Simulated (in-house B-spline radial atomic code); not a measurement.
Md II (Md+): [Ne] 3s1 3p6 3d10 4s2 4p6 4d10 4f14 5s2 5p6 5d10 5f13 6s2 6p6 7s2 (with a hole in an inner shell)

All numbers are computed (Dirac-Hartree-Fock, average of configuration; Fermi nucleus of rms radius 5.89206 fm) with a B-spline radial code for spherical atoms, not measured.

Screening seen three ways: the hydrogenic charge with the same mean radius, Z_r = [3n² - l(l+1)]/(2<r>), the one with the same energy, Z_e = n√(-2ε), and Slater's rules. Values are occupation-weighted means over j. An effective charge above Z reflects the relativistic contraction of the inner shells.

```json
{"shell": "1s", "electrons": "2", "ε (eV)": "-146850", "<r> (bohr)": "0.01181", "Z_r": "127.00", "Z_e": "103.89", "Slater": "100.70"}
{"shell": "2s", "electrons": "2", "ε (eV)": "-28760", "<r> (bohr)": "0.04865", "Z_r": "123.34", "Z_e": "91.95", "Slater": "96.85"}
{"shell": "2p", "electrons": "6", "ε (eV)": "-23710", "<r> (bohr)": "0.04646", "Z_r": "107.61", "Z_e": "83.49", "Slater": "96.85"}
{"shell": "3s", "electrons": "1", "ε (eV)": "-7632.9", "<r> (bohr)": "0.1273", "Z_r": "106.07", "Z_e": "71.06", "Slater": "90.10"}
{"shell": "3p", "electrons": "6", "ε (eV)": "-6196.6", "<r> (bohr)": "0.1322", "Z_r": "94.57", "Z_e": "64.02", "Slater": "90.10"}
{"shell": "3d", "electrons": "10", "ε (eV)": "-4885.2", "<r> (bohr)": "0.1227", "Z_r": "85.59", "Z_e": "56.85", "Slater": "80.85"}
{"shell": "4s", "electrons": "2", "ε (eV)": "-2113.5", "<r> (bohr)": "0.2727", "Z_r": "88.01", "Z_e": "49.85", "Slater": "74.10"}
{"shell": "4p", "electrons": "6", "ε (eV)": "-1638.9", "<r> (bohr)": "0.2944", "Z_r": "78.11", "Z_e": "43.90", "Slater": "74.10"}
{"shell": "4d", "electrons": "10", "ε (eV)": "-1140.1", "<r> (bohr)": "0.3062", "Z_r": "68.58", "Z_e": "36.62", "Slater": "62.85"}
{"shell": "4f", "electrons": "14", "ε (eV)": "-679.98", "<r> (bohr)": "0.2944", "Z_r": "61.15", "Z_e": "28.28", "Slater": "51.45"}
{"shell": "5s", "electrons": "2", "ε (eV)": "-516.38", "<r> (bohr)": "0.5557", "Z_r": "67.49", "Z_e": "30.80", "Slater": "44.35"}
{"shell": "5p", "electrons": "6", "ε (eV)": "-358.4", "<r> (bohr)": "0.6231", "Z_r": "58.58", "Z_e": "25.66", "Slater": "44.35"}
{"shell": "5d", "electrons": "10", "ε (eV)": "-183.31", "<r> (bohr)": "0.7228", "Z_r": "47.73", "Z_e": "18.35", "Slater": "30.85"}
{"shell": "6s", "electrons": "2", "ε (eV)": "-87.295", "<r> (bohr)": "1.227", "Z_r": "44.03", "Z_e": "15.20", "Slater": "13.20"}
{"shell": "6p", "electrons": "6", "ε (eV)": "-45.993", "<r> (bohr)": "1.525", "Z_r": "34.75", "Z_e": "11.03", "Slater": "13.20"}
{"shell": "5f", "electrons": "13", "ε (eV)": "-28.963", "<r> (bohr)": "0.9939", "Z_r": "31.69", "Z_e": "7.30", "Slater": "19.80"}
{"shell": "7s", "electrons": "2", "ε (eV)": "-12.97", "<r> (bohr)": "3.405", "Z_r": "21.59", "Z_e": "6.83", "Slater": "3.85"}
```

The least bound orbital is 7s1/2 at -12.97 eV, and it is also the most diffuse (<r> = 3.405 bohr). The part-filled 3s shell lies below the filled 7s shell in orbital energy.

Spin-orbit splittings of the orbital energies (j = l + 1/2 above j = l - 1/2 when positive): 2p 6174 eV, 3p 1478 eV, 3d 280.9 eV, 4p 412 eV, 4d 73.64 eV, 4f 20.89 eV, 5p 107.5 eV, 5d 16.56 eV, 6p 18.47 eV, 5f 2.662 eV.

For the 1s electron the small component carries 15.9 % of the norm, the zero-frequency Breit interaction raises the level by 708.7 eV, self-energy by 518.4 eV, and vacuum polarisation lowers it by 149.9 eV.

The run behind this took 2 s of wall time on one thread (processor not recorded).
